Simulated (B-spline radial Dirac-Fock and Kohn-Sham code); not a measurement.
Binding energies of Np⁴⁵⁺

System: Np⁴⁵⁺, configuration [Kr] 4d10 4f2; nuclear rms radius 5.7436 fm (A = 237).

Level of theory: Dirac-Fock (average of configuration) total-energy differences with a finite nucleus, the Breit interaction including its frequency dependence, and self-energy and vacuum-polarisation corrections; a radial B-spline solver. No correlation. Energies are counted from the vacuum level.

All terms are in eV, carry their sign (relaxation lowers the binding energy) and add up to the binding energy; ⟨r⟩ is the mean radius of the orbital in the initial state.

```
subshell  −ε (Koopmans)  relaxation    Gaunt  retardation      QED  binding energy  ⟨r⟩ (bohr)
      1s       121547.3      -76.75  -552.82        53.59  -266.17        120705.1       0.013
      2s        24613.8      -35.05   -68.94         5.50   -44.35         24471.0       0.056
   2p1/2        23787.6      -40.82  -115.37        11.10    -3.72         23638.8       0.045
   2p3/2        19744.4      -34.70   -73.39        17.48    -5.86         19647.9       0.055
      3s         7787.0      -11.67   -14.64         1.20   -10.60          7751.3       0.144
   3p1/2         7415.4      -12.94   -23.90         1.91    -1.23          7379.2       0.135
   3p3/2         6458.1      -10.66   -15.05         3.69    -1.63          6434.5       0.153
   3d3/2         5880.0      -13.36   -10.85         1.02     0.70          5857.5       0.132
   3d5/2         5688.4      -12.53    -7.83         1.12     0.22          5669.3       0.137
      4s         3321.6       -2.16    -4.45         0.44    -3.22          3312.2       0.299
   4p1/2         3151.6       -2.32    -7.04         0.62    -0.35          3142.5       0.295
   4p3/2         2859.9       -1.83    -4.37         1.17    -0.50          2854.3       0.323
   4d3/2         2590.6       -2.08    -2.98         0.35     0.19          2586.1       0.313
   4d5/2         2533.4       -1.89    -2.11         0.39     0.05          2529.9       0.321
      4f         2220.7       -2.34    -0.53         0.12     0.16          2218.1       0.297
```

For the deepest level, K (1s), the Breit terms make up -0.414 % of the binding energy, QED -0.221 % and orbital relaxation -0.064 %.

Going to the tabulated ground configuration of the next ion removes an electron from N6,7 (4f), computed at 2218.1 eV. NIST lists 2230 ± 110 eV as the ionisation energy of this species (theoretical), +11.93 eV from the computed value, within the stated uncertainty.
